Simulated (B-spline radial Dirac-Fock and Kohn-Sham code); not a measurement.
X-ray form factors of americium in several charge states

The computed values come from a radial B-spline solver: Dirac-Fock orbitals of the configuration average with a finite nucleus.

Configurations: Am³⁴⁺ [Kr] 4d10 4f14 5s1; Am³⁷⁺ [Kr] 4d10 4f12; Am³⁸⁺ [Kr] 4d10 4f11; Am³⁹⁺ [Kr] 4d10 4f10; Am⁴²⁺ [Kr] 4d10 4f7; Am⁴³⁺ [Kr] 4d10 4f6. The first column is f₀ of Am³⁴⁺, the others are differences from it.

| s (Å⁻¹) | Am³⁴⁺ | Δ Am³⁷⁺ | Δ Am³⁸⁺ | Δ Am³⁹⁺ | Δ Am⁴²⁺ | Δ Am⁴³⁺ |
| --- | --- | --- | --- | --- | --- | --- |
| 0 | 61.000 | -3.000 | -4.000 | -5.000 | -8.000 | -9.000 |
| 0.1 | 60.661 | -2.947 | -3.935 | -4.924 | -7.892 | -8.882 |
| 0.2 | 59.663 | -2.793 | -3.746 | -4.702 | -7.576 | -8.537 |
| 0.3 | 58.056 | -2.553 | -3.451 | -4.353 | -7.077 | -7.992 |
| 0.4 | 55.918 | -2.249 | -3.075 | -3.907 | -6.434 | -7.286 |
| 0.5 | 53.350 | -1.909 | -2.650 | -3.399 | -5.690 | -6.468 |
| 0.7 | 47.369 | -1.222 | -1.772 | -2.335 | -4.093 | -4.700 |
| 0.9 | 40.991 | -0.656 | -1.020 | -1.398 | -2.615 | -3.048 |
| 1.1 | 34.928 | -0.281 | -0.488 | -0.709 | -1.454 | -1.730 |
| 1.4 | 27.336 | -0.029 | -0.080 | -0.141 | -0.386 | -0.489 |
